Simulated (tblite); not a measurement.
C2H7N3Si.
SMILES with atom numbers: `[CH3:1][NH:2][Si@H:3]([NH2:4])[C:5]#[N:6]` (hydrogens: H7, H8, H9 on C1; H10 on N2; H11 on Si3; H12, H13 on N4)

Computed with GFN2-xTB (tblite), gas phase: Langevin dynamics at 400 K from the optimised GFN2-xTB geometry, time step 0.5 fs, friction 0.01 fs⁻¹, 2000 steps. The instantaneous temperature is 2·E(kin)/(3Nk) with all 3N coordinates.

```json
{"t (fs)": "0", "T (K)": "333", "E(pot) above start (eV)": "0.000", "C1–N2 (Å)": "1.444", "N2–Si3 (Å)": "1.714", "Si3–N4 (Å)": "1.719", "Si3–C5 (Å)": "1.879", "C5≡N6 (Å)": "1.146", "C1–H7 (Å)": "1.088", "C1–N2–Si3–N4 (°)": "172"}
{"t (fs)": "25", "T (K)": "262", "E(pot) above start (eV)": "0.279", "C1–N2 (Å)": "1.444", "N2–Si3 (Å)": "1.712", "Si3–N4 (Å)": "1.722", "Si3–C5 (Å)": "1.946", "C5≡N6 (Å)": "1.145", "C1–H7 (Å)": "1.129", "C1–N2–Si3–N4 (°)": "173"}
{"t (fs)": "50", "T (K)": "191", "E(pot) above start (eV)": "0.675", "C1–N2 (Å)": "1.460", "N2–Si3 (Å)": "1.701", "Si3–N4 (Å)": "1.723", "Si3–C5 (Å)": "1.808", "C5≡N6 (Å)": "1.132", "C1–H7 (Å)": "1.123", "C1–N2–Si3–N4 (°)": "176"}
{"t (fs)": "75", "T (K)": "228", "E(pot) above start (eV)": "0.481", "C1–N2 (Å)": "1.457", "N2–Si3 (Å)": "1.690", "Si3–N4 (Å)": "1.713", "Si3–C5 (Å)": "1.954", "C5≡N6 (Å)": "1.157", "C1–H7 (Å)": "1.058", "C1–N2–Si3–N4 (°)": "171"}
{"t (fs)": "100", "T (K)": "341", "E(pot) above start (eV)": "0.345", "C1–N2 (Å)": "1.434", "N2–Si3 (Å)": "1.729", "Si3–N4 (Å)": "1.749", "Si3–C5 (Å)": "1.818", "C5≡N6 (Å)": "1.150", "C1–H7 (Å)": "1.087", "C1–N2–Si3–N4 (°)": "178"}
{"t (fs)": "125", "T (K)": "285", "E(pot) above start (eV)": "0.559", "C1–N2 (Å)": "1.399", "N2–Si3 (Å)": "1.699", "Si3–N4 (Å)": "1.733", "Si3–C5 (Å)": "1.940", "C5≡N6 (Å)": "1.158", "C1–H7 (Å)": "1.143", "C1–N2–Si3–N4 (°)": "-178"}
{"t (fs)": "150", "T (K)": "340", "E(pot) above start (eV)": "0.483", "C1–N2 (Å)": "1.443", "N2–Si3 (Å)": "1.787", "Si3–N4 (Å)": "1.676", "Si3–C5 (Å)": "1.862", "C5≡N6 (Å)": "1.140", "C1–H7 (Å)": "1.069", "C1–N2–Si3–N4 (°)": "-172"}
{"t (fs)": "175", "T (K)": "354", "E(pot) above start (eV)": "0.558", "C1–N2 (Å)": "1.458", "N2–Si3 (Å)": "1.743", "Si3–N4 (Å)": "1.729", "Si3–C5 (Å)": "1.900", "C5≡N6 (Å)": "1.127", "C1–H7 (Å)": "1.074", "C1–N2–Si3–N4 (°)": "-174"}
{"t (fs)": "200", "T (K)": "362", "E(pot) above start (eV)": "0.548", "C1–N2 (Å)": "1.512", "N2–Si3 (Å)": "1.711", "Si3–N4 (Å)": "1.732", "Si3–C5 (Å)": "1.878", "C5≡N6 (Å)": "1.156", "C1–H7 (Å)": "1.084", "C1–N2–Si3–N4 (°)": "174"}
{"t (fs)": "225", "T (K)": "348", "E(pot) above start (eV)": "0.698", "C1–N2 (Å)": "1.517", "N2–Si3 (Å)": "1.692", "Si3–N4 (Å)": "1.697", "Si3–C5 (Å)": "1.876", "C5≡N6 (Å)": "1.168", "C1–H7 (Å)": "1.077", "C1–N2–Si3–N4 (°)": "157"}
{"t (fs)": "250", "T (K)": "516", "E(pot) above start (eV)": "0.798", "C1–N2 (Å)": "1.449", "N2–Si3 (Å)": "1.662", "Si3–N4 (Å)": "1.738", "Si3–C5 (Å)": "1.938", "C5≡N6 (Å)": "1.155", "C1–H7 (Å)": "1.130", "C1–N2–Si3–N4 (°)": "144"}
{"t (fs)": "275", "T (K)": "441", "E(pot) above start (eV)": "0.774", "C1–N2 (Å)": "1.432", "N2–Si3 (Å)": "1.725", "Si3–N4 (Å)": "1.761", "Si3–C5 (Å)": "1.855", "C5≡N6 (Å)": "1.133", "C1–H7 (Å)": "1.104", "C1–N2–Si3–N4 (°)": "138"}
{"t (fs)": "300", "T (K)": "498", "E(pot) above start (eV)": "0.532", "C1–N2 (Å)": "1.448", "N2–Si3 (Å)": "1.716", "Si3–N4 (Å)": "1.690", "Si3–C5 (Å)": "1.954", "C5≡N6 (Å)": "1.141", "C1–H7 (Å)": "1.051", "C1–N2–Si3–N4 (°)": "143"}
{"t (fs)": "325", "T (K)": "520", "E(pot) above start (eV)": "0.547", "C1–N2 (Å)": "1.460", "N2–Si3 (Å)": "1.725", "Si3–N4 (Å)": "1.700", "Si3–C5 (Å)": "1.819", "C5≡N6 (Å)": "1.148", "C1–H7 (Å)": "1.125", "C1–N2–Si3–N4 (°)": "159"}
{"t (fs)": "350", "T (K)": "546", "E(pot) above start (eV)": "0.615", "C1–N2 (Å)": "1.467", "N2–Si3 (Å)": "1.717", "Si3–N4 (Å)": "1.783", "Si3–C5 (Å)": "1.872", "C5≡N6 (Å)": "1.152", "C1–H7 (Å)": "1.168", "C1–N2–Si3–N4 (°)": "153"}
{"t (fs)": "375", "T (K)": "517", "E(pot) above start (eV)": "0.799", "C1–N2 (Å)": "1.509", "N2–Si3 (Å)": "1.706", "Si3–N4 (Å)": "1.725", "Si3–C5 (Å)": "1.888", "C5≡N6 (Å)": "1.122", "C1–H7 (Å)": "1.079", "C1–N2–Si3–N4 (°)": "155"}
{"t (fs)": "400", "T (K)": "460", "E(pot) above start (eV)": "0.802", "C1–N2 (Å)": "1.488", "N2–Si3 (Å)": "1.684", "Si3–N4 (Å)": "1.662", "Si3–C5 (Å)": "1.878", "C5≡N6 (Å)": "1.128", "C1–H7 (Å)": "1.021", "C1–N2–Si3–N4 (°)": "157"}
{"t (fs)": "425", "T (K)": "580", "E(pot) above start (eV)": "0.608", "C1–N2 (Å)": "1.482", "N2–Si3 (Å)": "1.762", "Si3–N4 (Å)": "1.808", "Si3–C5 (Å)": "1.868", "C5≡N6 (Å)": "1.165", "C1–H7 (Å)": "1.108", "C1–N2–Si3–N4 (°)": "153"}
{"t (fs)": "450", "T (K)": "593", "E(pot) above start (eV)": "0.634", "C1–N2 (Å)": "1.410", "N2–Si3 (Å)": "1.718", "Si3–N4 (Å)": "1.701", "Si3–C5 (Å)": "1.798", "C5≡N6 (Å)": "1.161", "C1–H7 (Å)": "1.182", "C1–N2–Si3–N4 (°)": "157"}
{"t (fs)": "475", "T (K)": "358", "E(pot) above start (eV)": "0.900", "C1–N2 (Å)": "1.479", "N2–Si3 (Å)": "1.791", "Si3–N4 (Å)": "1.671", "Si3–C5 (Å)": "1.934", "C5≡N6 (Å)": "1.157", "C1–H7 (Å)": "1.179", "C1–N2–Si3–N4 (°)": "166"}
{"t (fs)": "500", "T (K)": "577", "E(pot) above start (eV)": "0.692", "C1–N2 (Å)": "1.452", "N2–Si3 (Å)": "1.652", "Si3–N4 (Å)": "1.740", "Si3–C5 (Å)": "1.829", "C5≡N6 (Å)": "1.125", "C1–H7 (Å)": "1.134", "C1–N2–Si3–N4 (°)": "176"}
{"t (fs)": "525", "T (K)": "482", "E(pot) above start (eV)": "0.750", "C1–N2 (Å)": "1.459", "N2–Si3 (Å)": "1.723", "Si3–N4 (Å)": "1.827", "Si3–C5 (Å)": "1.940", "C5≡N6 (Å)": "1.131", "C1–H7 (Å)": "1.020", "C1–N2–Si3–N4 (°)": "178"}
{"t (fs)": "550", "T (K)": "407", "E(pot) above start (eV)": "0.763", "C1–N2 (Å)": "1.503", "N2–Si3 (Å)": "1.788", "Si3–N4 (Å)": "1.634", "Si3–C5 (Å)": "1.859", "C5≡N6 (Å)": "1.158", "C1–H7 (Å)": "1.049", "C1–N2–Si3–N4 (°)": "174"}
{"t (fs)": "575", "T (K)": "470", "E(pot) above start (eV)": "0.766", "C1–N2 (Å)": "1.455", "N2–Si3 (Å)": "1.716", "Si3–N4 (Å)": "1.796", "Si3–C5 (Å)": "1.888", "C5≡N6 (Å)": "1.163", "C1–H7 (Å)": "1.119", "C1–N2–Si3–N4 (°)": "172"}
{"t (fs)": "600", "T (K)": "420", "E(pot) above start (eV)": "0.627", "C1–N2 (Å)": "1.424", "N2–Si3 (Å)": "1.699", "Si3–N4 (Å)": "1.778", "Si3–C5 (Å)": "1.862", "C5≡N6 (Å)": "1.129", "C1–H7 (Å)": "1.146", "C1–N2–Si3–N4 (°)": "174"}
{"t (fs)": "625", "T (K)": "417", "E(pot) above start (eV)": "0.672", "C1–N2 (Å)": "1.477", "N2–Si3 (Å)": "1.776", "Si3–N4 (Å)": "1.642", "Si3–C5 (Å)": "1.910", "C5≡N6 (Å)": "1.139", "C1–H7 (Å)": "1.123", "C1–N2–Si3–N4 (°)": "177"}
{"t (fs)": "650", "T (K)": "523", "E(pot) above start (eV)": "0.615", "C1–N2 (Å)": "1.437", "N2–Si3 (Å)": "1.679", "Si3–N4 (Å)": "1.796", "Si3–C5 (Å)": "1.893", "C5≡N6 (Å)": "1.162", "C1–H7 (Å)": "1.095", "C1–N2–Si3–N4 (°)": "170"}
{"t (fs)": "675", "T (K)": "427", "E(pot) above start (eV)": "0.788", "C1–N2 (Å)": "1.420", "N2–Si3 (Å)": "1.739", "Si3–N4 (Å)": "1.807", "Si3–C5 (Å)": "1.834", "C5≡N6 (Å)": "1.159", "C1–H7 (Å)": "1.057", "C1–N2–Si3–N4 (°)": "173"}
{"t (fs)": "700", "T (K)": "482", "E(pot) above start (eV)": "0.693", "C1–N2 (Å)": "1.431", "N2–Si3 (Å)": "1.757", "Si3–N4 (Å)": "1.653", "Si3–C5 (Å)": "1.888", "C5≡N6 (Å)": "1.124", "C1–H7 (Å)": "1.088", "C1–N2–Si3–N4 (°)": "177"}
{"t (fs)": "725", "T (K)": "445", "E(pot) above start (eV)": "0.525", "C1–N2 (Å)": "1.463", "N2–Si3 (Å)": "1.732", "Si3–N4 (Å)": "1.706", "Si3–C5 (Å)": "1.911", "C5≡N6 (Å)": "1.144", "C1–H7 (Å)": "1.144", "C1–N2–Si3–N4 (°)": "171"}
{"t (fs)": "750", "T (K)": "328", "E(pot) above start (eV)": "0.511", "C1–N2 (Å)": "1.445", "N2–Si3 (Å)": "1.700", "Si3–N4 (Å)": "1.834", "Si3–C5 (Å)": "1.858", "C5≡N6 (Å)": "1.161", "C1–H7 (Å)": "1.110", "C1–N2–Si3–N4 (°)": "165"}
{"t (fs)": "775", "T (K)": "405", "E(pot) above start (eV)": "0.374", "C1–N2 (Å)": "1.485", "N2–Si3 (Å)": "1.676", "Si3–N4 (Å)": "1.697", "Si3–C5 (Å)": "1.909", "C5≡N6 (Å)": "1.144", "C1–H7 (Å)": "1.043", "C1–N2–Si3–N4 (°)": "164"}
{"t (fs)": "800", "T (K)": "260", "E(pot) above start (eV)": "0.485", "C1–N2 (Å)": "1.536", "N2–Si3 (Å)": "1.718", "Si3–N4 (Å)": "1.715", "Si3–C5 (Å)": "1.895", "C5≡N6 (Å)": "1.148", "C1–H7 (Å)": "1.082", "C1–N2–Si3–N4 (°)": "152"}
{"t (fs)": "825", "T (K)": "333", "E(pot) above start (eV)": "0.311", "C1–N2 (Å)": "1.487", "N2–Si3 (Å)": "1.677", "Si3–N4 (Å)": "1.769", "Si3–C5 (Å)": "1.902", "C5≡N6 (Å)": "1.151", "C1–H7 (Å)": "1.107", "C1–N2–Si3–N4 (°)": "144"}
{"t (fs)": "850", "T (K)": "313", "E(pot) above start (eV)": "0.478", "C1–N2 (Å)": "1.451", "N2–Si3 (Å)": "1.744", "Si3–N4 (Å)": "1.687", "Si3–C5 (Å)": "1.886", "C5≡N6 (Å)": "1.148", "C1–H7 (Å)": "1.116", "C1–N2–Si3–N4 (°)": "143"}
{"t (fs)": "875", "T (K)": "320", "E(pot) above start (eV)": "0.539", "C1–N2 (Å)": "1.386", "N2–Si3 (Å)": "1.688", "Si3–N4 (Å)": "1.735", "Si3–C5 (Å)": "1.849", "C5≡N6 (Å)": "1.138", "C1–H7 (Å)": "1.074", "C1–N2–Si3–N4 (°)": "140"}
{"t (fs)": "900", "T (K)": "338", "E(pot) above start (eV)": "0.584", "C1–N2 (Å)": "1.430", "N2–Si3 (Å)": "1.765", "Si3–N4 (Å)": "1.712", "Si3–C5 (Å)": "1.881", "C5≡N6 (Å)": "1.156", "C1–H7 (Å)": "1.038", "C1–N2–Si3–N4 (°)": "147"}
{"t (fs)": "925", "T (K)": "427", "E(pot) above start (eV)": "0.477", "C1–N2 (Å)": "1.477", "N2–Si3 (Å)": "1.719", "Si3–N4 (Å)": "1.674", "Si3–C5 (Å)": "1.860", "C5≡N6 (Å)": "1.146", "C1–H7 (Å)": "1.128", "C1–N2–Si3–N4 (°)": "162"}
{"t (fs)": "950", "T (K)": "440", "E(pot) above start (eV)": "0.508", "C1–N2 (Å)": "1.460", "N2–Si3 (Å)": "1.678", "Si3–N4 (Å)": "1.746", "Si3–C5 (Å)": "1.934", "C5≡N6 (Å)": "1.129", "C1–H7 (Å)": "1.132", "C1–N2–Si3–N4 (°)": "173"}
{"t (fs)": "975", "T (K)": "318", "E(pot) above start (eV)": "0.465", "C1–N2 (Å)": "1.474", "N2–Si3 (Å)": "1.693", "Si3–N4 (Å)": "1.769", "Si3–C5 (Å)": "1.880", "C5≡N6 (Å)": "1.157", "C1–H7 (Å)": "1.103", "C1–N2–Si3–N4 (°)": "176"}
{"t (fs)": "1000", "T (K)": "313", "E(pot) above start (eV)": "0.461", "C1–N2 (Å)": "1.458", "N2–Si3 (Å)": "1.733", "Si3–N4 (Å)": "1.687", "Si3–C5 (Å)": "1.890", "C5≡N6 (Å)": "1.168", "C1–H7 (Å)": "1.087", "C1–N2–Si3–N4 (°)": "178"}
```

Task: From 500 fs on, how do temperature and potential energy compare with equipartition?

Result: The mean temperature of these 21 frames is 402 K against the target 400 K, and the mean potential energy 0.58 eV against 33 × kT/2 = 0.57 eV for 33 classical harmonic modes. For 13 atoms in a canonical ensemble the temperature itself scatters by T·√(2/(3N)) = 91 K; here its standard deviation is 79 K. The whole run lasts only 10 friction times of 100 fs, so these averages carry a wide statistical error.

Task: What are the kinetic and total energies of the listed frame with the highest potential energy?

Result: The one at 475 fs, 0.900 eV above the start. Its kinetic energy is 3NkT/2 = 0.601 eV at 358 K, so the sum is 1.50 eV; over the listed frames the sum runs from 0.56 to 1.67 eV, since the thermostat adds and removes energy.

Task: How much do the listed bonds fluctuate from 500 fs on?

Result: 
```csv
bond,at the start (Å),mean (Å),standard deviation (Å)
C1–N2,1.444,1.458,0.031
N2–Si3,1.714,1.717,0.036
Si3–N4,1.719,1.734,0.059
Si3–C5,1.879,1.884,0.029
C5≡N6,1.146,1.147,0.013
C1–H7,1.088,1.095,0.036
```

The motion is classical and holds no zero-point motion.

What follows is the cost of the whole dynamics run. The run took 7.8 s on Arm Neoverse V2, one thread, shared host, and the process peaked at 0.18 GiB of memory.
